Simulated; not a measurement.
Cartesian coordinates (Å):
```xyz
8

C      1.0068    -0.1936    -1.0781
C      0.1290     0.0067    -0.1903
C     -0.8239     0.1959     0.8203
H      1.7982    -0.9352    -0.9458
H      0.9916     0.3792    -2.0098
H     -0.5027    -0.5395     1.5938
H     -0.7647     1.1818     1.2898
H     -1.8343    -0.0953     0.5201
```
Charge +1, spin multiplicity 1.

Calculation: frozen-core CCSD(T)/cc-pVTZ // B3LYP-D3(BJ)/def2-TZVP.

```yaml
HF energy: -116.20937 Ha
MP2 correlation energy: -0.45702 Ha
```

Question: Estimate the CCSD correlation energy, the (T) correction, the total energy and the T1 diagnostic.

Answer: 
| Item | Value |
|---|---|
| CCSD correlation energy | -0.49126 Ha |
| (T) correction | -0.02148 Ha |
| CCSD(T) total energy | -116.72210 Ha |
| T1 diagnostic | 0.019 |
